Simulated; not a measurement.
Computed with an electronic-structure code on PBE0-D4/def2-TZVP structures; ΔE is electronic, products minus reactants. CCSD(T)/CBS adds triple-zeta CCSD(T) − MP2 to the extrapolated MP2 energy (def2 sets, frozen cores). This one scheme is used for every species. Functionals use def2-TZVPP. B3LYP here is the variant with VWN-RPA as its local correlation; programs differ in this. HSE06 is defined as in plane-wave codes. For Se outer-core shells are correlated without core-valence functions, which leaves a few kJ/mol of doubt a bond. Scalar relativity is left out up to krypton. One conformer a species, not always the lowest.

Reaction (redistribution): `[CH3][AlH][Se]C` + `FB(F)S` → `C[Se]B(F)F` + `[CH3][AlH][SH]`

```csv
level,ΔE (kJ/mol),difference from CCSD(T)/CBS
LDA (SPW92),2.5,0.6
B3LYP-D4,3.1,1.2
r2SCAN0-D4,2.9,1.0
HSE06-D4,3.8,1.9
ωB97X-V,1.6,-0.3
PBE-QIDH,2.9,1.0
PBE,1.8,-0.1
revPBE,1.3,-0.6
BLYP,0.6,-1.3
r2SCAN,1.3,-0.6
HSE06,2.7,0.8
HF/def2-SVP,5.7,3.8
HF/def2-TZVPP,4.4,2.5
MP2/def2-TZVPP,1.7,-0.2
CCSD/def2-TZVPP,1.7,-0.2
CCSD/CBS(def2),1.8,-0.1
CCSD(T)/CBS,1.9,0
```

Largest T1 diagnostic among the species: 0.013.

Leaving LDA and LC-ωPBE aside and taking each functional with its dispersion term where it has one, the values, not all of them listed here, spread over 4.1 kJ/mol, from B97M-V to BHLYP-D4. At CCSD(T), def2-SVP lies +6.3 kJ/mol from the extrapolated value and def2-TZVPP −0.1 kJ/mol.

CCSD(T)/CBS has its own doubt, a few kJ/mol and more with outer-core shells, so smaller differences from it don't rank the levels.

Wall times of runs on species here (5 to 11 atoms): LC-wPBE/def2-TZVPP single point (3 runs), 1.3 to 3.9 s each; B3LYP-D4/def2-TZVPP single point (4 runs), 1.5 to 7 s each; wB97X-V/def2-TZVPP single point (4 runs), 3.8 to 10 s each; PBE0-D4/def2-TZVP vibrational analysis (4 runs), 36 s to 2.9 min each. They ran on 2 to 4 threads of AMD EPYC 7R13 or Arm Neoverse V1 (where recorded). Some hosts were shared, so the times are rough. The program was a development build.
